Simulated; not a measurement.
Results of a calculation; reference values are marked as such.
Ta2+, configuration [Xe] 4f14 5d3 (the NIST ground configuration). Level of theory: Dirac Kohn-Sham, BP86, spin-unpolarised, spherical densities, point nucleus; open shells are shared between the two j in proportion to 2j + 1 (a radial shooting solver on a logarithmic mesh with Libxc functionals).

Unscreened Slater integrals over Kohn-Sham orbitals (hartree). Large and small components are both included.

integral,value
"F0(5d5/2,5d5/2)",0.45143
"F2(5d5/2,5d5/2)",0.23134
"F4(5d5/2,5d5/2)",0.15115
"F0(5d5/2,5d3/2)",0.45807
"F2(5d5/2,5d3/2)",0.23458
"G2(5d5/2,5d3/2)",0.23439
"G4(5d5/2,5d3/2)",0.15319
"F0(5d5/2,4f7/2)",0.58865
"F2(5d5/2,4f7/2)",0.12913
"F4(5d5/2,4f7/2)",0.059909
"G1(5d5/2,4f7/2)",0.052541
"G3(5d5/2,4f7/2)",0.043918
"G5(5d5/2,4f7/2)",0.033745
"F0(5d5/2,4f5/2)",0.58952
"F2(5d5/2,4f5/2)",0.12697
"F4(5d5/2,4f5/2)",0.058453
"G1(5d5/2,4f5/2)",0.050042
"G3(5d5/2,4f5/2)",0.042286
"G5(5d5/2,4f5/2)",0.032592
"F0(5d3/2,5d3/2)",0.46505
"F2(5d3/2,5d3/2)",0.23830
"F0(5d3/2,4f7/2)",0.60501
"F2(5d3/2,4f7/2)",0.13712
"G3(5d3/2,4f7/2)",0.047776
"G5(5d3/2,4f7/2)",0.036603
"F0(5d3/2,4f5/2)",0.60595
"F2(5d3/2,4f5/2)",0.13487
"G1(5d3/2,4f5/2)",0.055163
"G3(5d3/2,4f5/2)",0.046113
"F0(4f7/2,4f7/2)",1.4392
"F2(4f7/2,4f7/2)",0.68786
"F4(4f7/2,4f7/2)",0.43237
"F6(4f7/2,4f7/2)",0.31129
"F0(4f7/2,4f5/2)",1.4508
"F2(4f7/2,4f5/2)",0.69376
"F4(4f7/2,4f5/2)",0.43616
"G2(4f7/2,4f5/2)",0.69126
"G4(4f7/2,4f5/2)",0.43466
"G6(4f7/2,4f5/2)",0.31299
"F0(4f5/2,4f5/2)",1.4627
"F2(4f5/2,4f5/2)",0.69992
"F4(4f5/2,4f5/2)",0.44014

The calculation behind this took 0.26 s of wall time on one thread (processor not recorded).
